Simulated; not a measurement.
Cost and result up the ladder for trans-FeH2(CO)4 (C4H2FeO4) (11 atoms). The state is a singlet with charge 0. Geometry: B3LYP-D4/def2-SVP.

Cartesian coordinates in Å:
```
C 0.167 -0.399 1.748
C 0.493 -0.166 -1.724
C -1.455 -1.040 -0.206
C 0.795 1.606 0.182
Fe 0.001 0.000 0.000
O 0.337 -0.704 2.836
O 0.866 -0.327 -2.792
O -2.425 -1.629 -0.335
O 1.221 2.660 0.291
H 1.165 -0.998 0.043
H -1.165 0.996 -0.042
```

The program on 4 threads of Arm Neoverse V1 on a shared host. Times are rough, and most runs start from the orbitals of an earlier one. PBE0-D4/def2-TZVP serves as the yardstick here, not as an exact answer. Differences are given only for rows in sets of like size (and for xTB, whose basis is part of the method), since another set adds its own error. Binding counts from free atoms at the same level (C triplet, Fe quintet, O triplet, H doublet; other spins of the atoms weren't run), without zero-point energy or a counterpoise term.

Correlated methods freeze 13 core orbitals; core or outer-core shells of Fe are correlated, in sets that lack core-valence functions. No other spin state of charge 0 was run. Another isomer (singlet) lies 0.34 eV lower at PBE0-D4/def2-TZVP; other spin states weren't run for this one.

Correlated methods converge slowly with the basis.

```
                         level  functions  wall time  binding energy per atom (eV)  difference from PBE0-D4/def2-TZVP (eV)                         remarks
               PBE-D4/def2-SVP        153        2 s                          5.54                                       –                               –
              PBE0-D4/def2-SVP        153      2.9 s                          5.03                                       –                               –
           revPBE-D4/def2-TZVP        305      4.2 s                          5.22                                    0.24                               –
PBE-D4/def2-TZVP (with forces)        305        6 s                          5.43                                    0.45                               –
                  HF/def2-TZVP        305        7 s                          2.60                                   -2.37                               –
           r2SCAN-D4/def2-TZVP        305        8 s                          5.14                                    0.17                               –
             PBE0-D4/def2-TZVP        305       10 s                          4.97                                    0.00                               –
                 MP2/def2-TZVP        305       10 s                          5.21                                    0.24  test for broken spin undecided
```
